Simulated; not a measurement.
All-electron atom: the indium ion In+ in [Ar] 3d10 4s2 4p4 4d10 5s2 5p2 (not the ground configuration). Method: Dirac Kohn-Sham, B86b exchange with PBE correlation, spin-unpolarised, spherical densities, point nucleus; open shells are shared between the two j in proportion to 2j + 1; computed with a radial shooting solver on a logarithmic mesh with Libxc functionals.

Radial electron density D(r) = 4 pi r^2 rho(r):

```
   r/bohr * D(r) (the largest magnitude, 80.1, reaches the edge; | marks zero)
  0.00137 | *
 0.001582 | *
 0.001827 |  *
  0.00211 |   *
 0.002436 |    *
 0.002814 |     *
  0.00325 |      *
 0.003753 |        *
 0.004334 |          *
 0.005006 |             *
 0.005781 |                *
 0.006676 |                   *
  0.00771 |                       *
 0.008904 |                           *
  0.01037 |                               *
  0.01197 |                                   *
  0.01383 |                                      *
  0.01597 |                                         *
  0.01844 |                                          *
   0.0213 |                                           *
  0.02459 |                                          *
   0.0284 |                                        *
   0.0328 |                                      *
  0.03788 |                                     *
  0.04375 |                                     *
  0.05053 |                                       *
  0.05835 |                                          *
  0.06739 |                                               *
  0.07783 |                                                    *
  0.08989 |                                                      *
   0.1038 |                                                     *
   0.1199 |                                                *
   0.1385 |                                          *
   0.1599 |                                      *
   0.1847 |                                     *
   0.2133 |                                       *
   0.2463 |                                           *
   0.2844 |                                            *
   0.3285 |                                       *
   0.3794 |                               *
   0.4381 |                     *
    0.506 |              *
   0.5844 |            *
   0.6749 |            *
   0.7794 |             *
   0.9001 |             *
    1.048 |          *
     1.21 |       *
    1.398 |    *
    1.614 |   *
    1.864 |  *
    2.153 | *
    2.486 |*
    2.871 |*
    3.316 |*
     3.83 *
    4.423 *
    5.108 *
    5.899 *
    6.813 *
    7.868 *
    9.086 *
```

D(r) has 4 maxima, at r = 0.0210, 0.0921, 0.271, 0.792 bohr, and minima at 0.0414, 0.179, 0.603 bohr, inside which lie 2.04, 11.25, 29.14 electrons.

The calculation behind this took 0.19 s (wall time) on one thread (processor not recorded).
